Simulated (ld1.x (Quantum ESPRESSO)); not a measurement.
Building the PAW potential for Es (BLYP, scalar-relativistic).

ld1.x (Quantum ESPRESSO) 7.5 input, shortened:

```
&input
   title='Es', zed=99., rel=1, dft='BLYP', iswitch=3,
   config='[Rn] 5f10.5 6d0.5 7s2 7p0'
 /
 &inputp
   pseudotype=3, lpaw=.true., tm=.true., lloc=-1, rcloc=4.30,
   nlcc=.true., rcore=0.95,
   which_augfun='PSQ', rmatch_augfun_nc=.true.
 /
8
6S  1  0   2.00   0.00  1.85  2.00  0.0
7S  2  0   2.00   0.00  1.85  2.00  0.0
6P  2  1   6.00   0.00  2.45  2.80  0.0
7P  3  1   0.00   0.00  2.45  2.80  0.0
6D  3  2   0.50   0.00  3.70  5.04  0.0
6D  3  2   0.00   2.70  3.70  5.04  0.0
5F  4  3  10.50   0.00  0.80  1.05  0.0
5F  4  3   0.00   3.20  0.80  1.05  0.0
 &test
   configts(1)='5f10.5 6s2 6p6 6d0.5 7s2 7p0'
 /
```

Poles of the logarithmic derivatives, all-electron (AE) and pseudo (PS). s: poles at -0.2, 1.5, 4.1 (AE) and -0.2, 1.6, 4.7 (PS) Ry. p: poles at 0.3, 2.3 (AE) and 0.3, 2.4 (PS) Ry. d: poles at 0.0, 1.3, 3.5 (AE) and -0.0, 1.0, 3.5 (PS) Ry. f: poles at 1.1, 2.8 (AE) and 1.1, 2.8 (PS) Ry. Test radius 5.47 bohr.

- Cutoffs needed: 180 Ry and 300 Ry (the cutoffs (Ry, on a coarse ladder) from which the occupation-weighted sum of valence levels, in a spherical-Bessel basis at the reference potential, stays within 10 and 1 mRy of its value at 400 Ry)
- Ghost test: no extra level below or beside the all-electron valence levels (s, p, d, f tested) (spherical-Bessel basis up to 400 Ry, 20 bohr box)
- Configuration tests: test run stopped at test 2 of 7 (negative rho), 1 before it not solved; not counted: 5f11 6s2 6p6 6d0 7s2 7p0 (solver errors, printed error -3809 eV)
- Lowest eigenvalue of the overlap operator: 0.08 (p channel)
- Density cutoff estimated by the generator: 1041 Ry

Run time: the run behind this took 2.9 s of wall time on one thread (processor not recorded).
